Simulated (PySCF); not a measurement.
**A survey of ²⁹Si NMR shifts**

[PySCF 2.14.0 with density-fitted response routines: structure optimised with GFN2-xTB; shieldings: GIAO PBE0/pcSseg-1; non-relativistic Hamiltonian; equivalent nuclei averaged; one conformer; no solvent]

Shieldings were converted by a linear fit to measured shifts: ²⁹Si: δ = 279.94 − 0.822σ (rms 8.9 ppm, 72 shifts, 25.8 ppm with the 6 outliers that the fit left out vs TMS, solution or neat liquid). Occasional misses reach two or three times the rms, and more in compound classes unlike the fitted ones.

Question: Give the ²⁹Si shifts of `C=C[C@@](C)(N)C[SiH2]SC`, `CS[Si@H](F)C[SiH3]`, `F[SiH2]CCS[SiH3]`, `F[C@H](C[SiH3])[SiH2]S`, `C[Si@@H](F)SC[SiH3]`, `F[SiH2]S[SiH2]F`, `CSC[Si@@H](F)[SiH3]`, `F[C@@H]([SiH3])[Si@@H](F)[SiH3]`, `FCC[SiH2]S[SiH3]`, `CS[SiH2][C@H](F)[SiH3]`, `FC(F)[SiH]([SiH3])[SiH3]`.

Answer: 
| compound | environment | δ (ppm) |
| --- | --- | --- |
| C=C[C@@](C)(N)C[SiH2]SC | silicon bonded to C, S, 2 H | -24.9 |
| [CH3:1][S:2][Si@H:3]([F:4])[CH2:5][SiH3:6] | Si3: silicon bonded to C, F, S, H | 15.7 |
| [CH3:1][S:2][Si@H:3]([F:4])[CH2:5][SiH3:6] | Si6: silicon bonded to C, 3 H | -70.0 |
| [F:1][SiH2:2][CH2:3][CH2:4][S:5][SiH3:6] | Si2: silicon bonded to C, F, 2 H | -3.0 |
| [F:1][SiH2:2][CH2:3][CH2:4][S:5][SiH3:6] | Si6: silicon bonded to S, 3 H | -51.6 |
| [F:1][C@H:2]([CH2:3][SiH3:4])[SiH2:5][SH:6] | Si5: silicon bonded to C, S, 2 H | -39.2 |
| [F:1][C@H:2]([CH2:3][SiH3:4])[SiH2:5][SH:6] | Si4: silicon bonded to C, 3 H | -74.9 |
| [CH3:1][Si@@H:2]([F:3])[S:4][CH2:5][SiH3:6] | Si2: silicon bonded to C, F, S, H | 12.7 |
| [CH3:1][Si@@H:2]([F:3])[S:4][CH2:5][SiH3:6] | Si6: silicon bonded to C, 3 H | -67.2 |
| F[SiH2]S[SiH2]F | silicon bonded to F, S, 2 H (×2) | -3.1 |
| [CH3:1][S:2][CH2:3][Si@@H:4]([F:5])[SiH3:6] | Si4: silicon bonded to C, F, Si, H | 26.0 |
| [CH3:1][S:2][CH2:3][Si@@H:4]([F:5])[SiH3:6] | Si6: silicon bonded to Si, 3 H | -111.6 |
| [F:1][C@@H:2]([SiH3:3])[Si@@H:4]([F:5])[SiH3:6] | Si4: silicon bonded to C, F, Si, H | 11.6 |
| [F:1][C@@H:2]([SiH3:3])[Si@@H:4]([F:5])[SiH3:6] | Si3: silicon bonded to C, 3 H | -68.6 |
| [F:1][C@@H:2]([SiH3:3])[Si@@H:4]([F:5])[SiH3:6] | Si6: silicon bonded to Si, 3 H | -109.1 |
| [F:1][CH2:2][CH2:3][SiH2:4][S:5][SiH3:6] | Si4: silicon bonded to C, S, 2 H | -26.7 |
| [F:1][CH2:2][CH2:3][SiH2:4][S:5][SiH3:6] | Si6: silicon bonded to S, 3 H | -54.9 |
| [CH3:1][S:2][SiH2:3][C@H:4]([F:5])[SiH3:6] | Si3: silicon bonded to C, S, 2 H | -29.0 |
| [CH3:1][S:2][SiH2:3][C@H:4]([F:5])[SiH3:6] | Si6: silicon bonded to C, 3 H | -70.2 |
| [F:1][CH:2]([F:3])[SiH:4]([SiH3:5])[SiH3:6] | Si4: silicon bonded to C, 2 Si, H | -70.3 |
| [F:1][CH:2]([F:3])[SiH:4]([SiH3:5])[SiH3:6] | Si5/6: silicon bonded to Si, 3 H (×2) | -102.3 |

Time and hardware: 11 timed runs behind this (PBE0/pcSseg-1 NMR shielding; inputs of 9 to 24 atoms) took 18 to 56 s of wall time each (median 32 s), on one thread of various Arm Neoverse and Intel Xeon processors. The hosts were shared with other jobs.
